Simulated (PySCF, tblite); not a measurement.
Isomers of C5H12O2SSi, one GFN2-xTB conformer each. Single-point energies are computed at PBE0/pcSseg-1 (PySCF, gas phase, no added dispersion term), electronic only.

```csv
SMILES,GFN2-xTB relative energy (kcal/mol)
CO[C@@H]1[C@@H](CO)[Si@H]1SC,79.9
CCCCOC(=S)O[SiH3],0.0
CS[Si@@H](OC=O)C(C)C,5.1
CO[C@@H]1O[C@@H](C)[Si@@H]1SC,58.1
```

Conformers: `[CH3:1][O:2][C@@H:3]1[C@@H:4]([CH2:5][OH:6])[Si@H:7]1[S:8][CH3:9]` with C1–O2–C3–C4 160°, C3–C4–C5–O6 -60°, C4–C5–O6–H -46°, C4–Si7–S8–C9 -87°; `[CH3:1][CH2:2][CH2:3][CH2:4][O:5][C:6](=[S:7])[O:8][SiH3:9]` with C1–C2–C3–C4 180°, C2–C3–C4–O5 180°, C3–C4–O5–C6 180°, C4–O5–C6–S7 0°, O5–C6–O8–Si9 0°; `[CH3:1][S:2][Si@@H:3]([O:4][CH:5]=[O:6])[CH:7]([CH3:8])[CH3:9]` with C1–S2–Si3–O4 44°, S2–Si3–O4–C5 178°, Si3–O4–C5–O6 2°, S2–Si3–C7–C8 -65°; `[CH3:1][O:2][C@@H:3]1[O:4][C@@H:5]([CH3:6])[Si@@H:7]1[S:8][CH3:9]` with C1–O2–C3–O4 -66°, C5–Si7–S8–C9 -46°, O2–C3–O4–C5 -97°, C3–O4–C5–C6 -138°, O4–C5–Si7–S8 129°, O2–C3–Si7–C5 103°.

Question: What does PBE0/pcSseg-1 give for the same structures?

Answer: 
```csv
SMILES,PBE0/pcSseg-1 E (Eh),PBE0/pcSseg-1 (kcal/mol),GFN2-xTB (kcal/mol),point group
CS[Si@@H](OC=O)C(C)C,-1035.24455,0.0,5.1,C1
CCCCOC(=S)O[SiH3],-1035.18207,39.2,0.0,Cs
CO[C@@H]1O[C@@H](C)[Si@@H]1SC,-1035.14344,63.4,58.1,C1
CO[C@@H]1[C@@H](CO)[Si@H]1SC,-1035.11854,79.1,79.9,C1
```

GFN2-xTB puts CCCCOC(=S)O[SiH3] lowest instead; measured from each level's own lowest isomer, the values differ by up to 39.2 kcal/mol (CCCCOC(=S)O[SiH3]: 0.0 against 39.2). As drawn, the lowest has a C=O bond, a C(=O)–O unit and an Si–O bond, which the highest lacks; the highest has a three-membered ring and an O–H bond, which the lowest lacks.

Question: Which frontier levels, dipoles and rotational constants go with these structures?

Answer: 
```tsv
SMILES	HOMO (eV, PBE0/pcSseg-1)	LUMO (eV)	dipole (D)	A, B, C (MHz)
CS[Si@@H](OC=O)C(C)C	-7.01	-0.20	1.32	1217, 1035, 653.9
CCCCOC(=S)O[SiH3]	-6.45	-0.69	4.22	1670, 526.5, 406.2
CO[C@@H]1O[C@@H](C)[Si@@H]1SC	-6.87	0.41	1.19	1286, 1001, 663.0
CO[C@@H]1[C@@H](CO)[Si@H]1SC	-6.43	-0.14	2.31	1350, 773.5, 547.6
```

Question: What happens when harmonic zero-point energies from GFN2-xTB frequencies are added?

Answer: 
```json
{"SMILES": "CS[Si@@H](OC=O)C(C)C", "ZPE (kcal/mol)": "102.6", "electronic (kcal/mol)": "0.0", "with ZPE (kcal/mol)": "0.0"}
{"SMILES": "CCCCOC(=S)O[SiH3]", "ZPE (kcal/mol)": "101.1", "electronic (kcal/mol)": "39.2", "with ZPE (kcal/mol)": "37.7"}
{"SMILES": "CO[C@@H]1O[C@@H](C)[Si@@H]1SC", "ZPE (kcal/mol)": "102.4", "electronic (kcal/mol)": "63.4", "with ZPE (kcal/mol)": "63.3"}
{"SMILES": "CO[C@@H]1[C@@H](CO)[Si@H]1SC", "ZPE (kcal/mol)": "102.0", "electronic (kcal/mol)": "79.1", "with ZPE (kcal/mol)": "78.5"}
```

The zero-point energies span 1.5 kcal/mol. The order is unchanged.

Wall time of the runs with 21 atoms in the input: PBE0/pcSseg-1 NMR shielding in PySCF (4 runs), 24 s to 2.8 min each. They ran on one thread of various AMD EPYC, Arm Neoverse and Intel Xeon processors. The hosts were shared, so the times are rough.
